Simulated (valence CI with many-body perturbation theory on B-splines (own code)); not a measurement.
The numbers below are computed, except where a source is named.
# Fm LXII: what the settings do

Method: relativistic CI+MBPT: three valence electrons over a frozen Dirac-Fock core [Kr], a basis of 6 s, 6 p, 5 d, 5 f, 1 g functions for each j, with the one-electron correlation potential Σ1 (screened to all orders), the two-electron term Σ2, the three-electron term Σ3, Breit, model QED; selected single and double excitations, second order for the rest, scaled by the run's own slope (own B-spline code, finite nucleus).

The last digits are not significant, and no measured levels were compared; by estimate large intervals hold to a few tenths of a per cent, small ones and those within an open d or f shell to about a per cent. The list stops below the first excitations out of the core. Only levels of the ground parity were solved; by the run's estimate the other parity begins above the list, which can be wrong where configurations are misplaced.

The reference run has the lowest level (4d3/2^3) J=3/2 and an ionisation energy of 4071.77 eV. Its largest variational space holds 2360 state functions.

Levels are named by their leading jj configuration (3d3/2^4 stands for four electrons in 3d with j = 3/2), which in mixed levels can hold well under half, so a name can repeat and another be missing. Letters in brackets count levels of one name in rising energy.

Changed runs:
A. correlating orbitals by l 3 3 3 3 1 → 5 3 2 0 1
B. size limit of the variational space 10000 → 3000
C. factor on the speed of light 1 → 100; QED terms on → off; shift of the energy in Σ1 (hartree) 0 → 45.511
D. start configuration 4d3 → 4s3 (bad on purpose)

Excitation energies of the reference run in cm⁻¹, and shifts in cm⁻¹:

```
                    Level  Reference      A  B
(4d3/2^2 4d5/2) J=5/2 [a]     686735   -244  0
    (4d3/2^2 4d5/2) J=3/2     712579   -152  0
    (4d3/2^2 4d5/2) J=9/2     737075   -256  0
    (4d3/2^2 4d5/2) J=7/2     739722   -180  0
    (4d3/2^2 4d5/2) J=1/2     740124    -48  0
(4d3/2^2 4d5/2) J=5/2 [b]     857275   +353  0
(4d3/2 4d5/2^2) J=7/2 [a]    1415300   -294  0
    (4d3/2 4d5/2^2) J=9/2    1442120   -296  0
(4d3/2 4d5/2^2) J=3/2 [a]    1462000    -36  0
    (4d3/2 4d5/2^2) J=1/2    1477270    -17  0
(4d3/2 4d5/2^2) J=5/2 [a]    1477690    -67  0
   (4d3/2 4d5/2^2) J=11/2    1487520   -274  0
   Ionisation energy (eV)    4071.77  -0.08  0
```

No effect on these energies: B.

Run C ends with another lowest level, (4d3/2^2 4d5/2) J=3/2, and an ionisation energy of 3995.87 eV.

Run D: It gave no result: a shell was given more electrons than it holds. The program said: "a valence shell holds more than 4l+2 electrons".

Timing: 4 of the runs behind this took 44 to 52 s of wall time each, on one thread of Arm Neoverse N1. The hosts were shared with other jobs, which can slow a run.
